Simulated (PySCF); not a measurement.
Input for PySCF (ethylmethylamine cation with the C4–H13 bond deliberately stretched, not a relaxed geometry):
```python
from pyscf import gto, scf, dft

mol = gto.M(
    atom='''
C    -1.877613   -0.029676    0.298866
C    -0.545275   -0.430394   -0.287759
N     0.539405    0.313721    0.195587
C     1.874214    0.141782   -0.208225
H    -2.110709    1.010665    0.076320
H    -2.668594   -0.647689   -0.115881
H    -1.887195   -0.151160    1.381092
H    -0.356561   -1.507756   -0.113931
H    -0.572036   -0.364167   -1.392474
H     0.347059    1.030119    0.889153
H     2.281861    1.078881   -0.613592
H     1.966553   -0.648446   -0.951828
H     2.708308   -0.155330    0.913622
''',
    basis='3-21g',
    charge=1,
    spin=1,
    verbose=4,
)

mf = dft.UKS(mol)
mf.xc = 'r2scan'
mf.kernel()
```

Q: What is the computed <S^2> (R2SCAN/3-21G run with PySCF)?

A: 0.759

Q: Predict the Mulliken (on the basis functions themselves) charges in atom order from R2SCAN/3-21G.

A: C1 -0.69, C2 -0.30, N3 -0.48, C4 -0.41, H5 0.28, H6 0.30, H7 0.27, H8 0.34, H9 0.34, H10 0.43, H11 0.34, H12 0.32, H13 0.27

Q: What is the computed HOMO energy (R2SCAN/3-21G)?

A: -12.70 eV

Q: Estimate the total energy that R2SCAN/3-21G returns for this input.

A: -173.0961 Eh

These values belong to the state on which the SCF converged, which isn't shown to be the lowest.

Q: Roughly what does it cost on one core?

A: very roughly 16 core-seconds.
